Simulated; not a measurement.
Isoelectronic series with 42 electrons, each ion in its NIST ground configuration. Calculated with a radial shooting solver on a logarithmic mesh with Libxc functionals: scalar-relativistic Kohn-Sham, PBE, spin-polarised, spherical densities, point nucleus; open shells are filled with parallel spins first (spin-orbit coupling, left out, can overturn this in heavy ions). Total energies (hartree) and orbital eigenvalues (Ry) (* marks an orbital that is empty in some or all of the ions):

| ion | configuration | E (hartree) | 5s down* | 5s up* | 4d down | 4d up |
|---|---|---|---|---|---|---|
| Pt36+ | [Kr] 4d6 | -17668.8168 | -81.57586 | -81.92128 | -117.8136 | -118.5979 |
| Au37+ | [Kr] 4d6 | -18210.5455 | -85.61907 | -85.97175 | -123.5233 | -124.3234 |
| Hg38+ | [Kr] 4d6 | -18762.2184 | -89.76589 | -90.12590 | -129.3633 | -130.1791 |
| Tl39+ | [Kr] 4d6 | -19323.9584 | -94.01735 | -94.38475 | -135.3337 | -136.1654 |
| Pb40+ | [Kr] 4d6 | -19895.8935 | -98.37453 | -98.74939 | -141.4347 | -142.2822 |
| Bi41+ | [Kr] 4d6 | -20478.1569 | -102.8385 | -103.2209 | -147.6665 | -148.5297 |
| Po42+ | [Kr] 4d6 | -21070.8878 | -107.4106 | -107.8006 | -154.0291 | -154.9082 |
| At43+ | [Kr] 4d6 | -21674.2311 | -112.0918 | -112.4895 | -160.5227 | -161.4176 |
| Rn44+ | [Kr] 4d6 | -22288.3384 | -116.8836 | -117.2891 | -167.1475 | -168.0584 |
| Fr45+ | [Kr] 4d6 | -22913.3680 | -121.7873 | -122.2007 | -173.9038 | -174.8305 |
| Ra46+ | [Kr] 4d6 | -23549.4853 | -126.8043 | -127.2256 | -180.7916 | -181.7342 |
| Ac47+ | [Kr] 4d6 | -24196.8636 | -131.9360 | -132.3654 | -187.8111 | -188.7696 |

Time and hardware: 12 timed runs behind this took 0.17 to 0.24 s of wall time each (median 0.21 s), on one thread (processor not recorded).
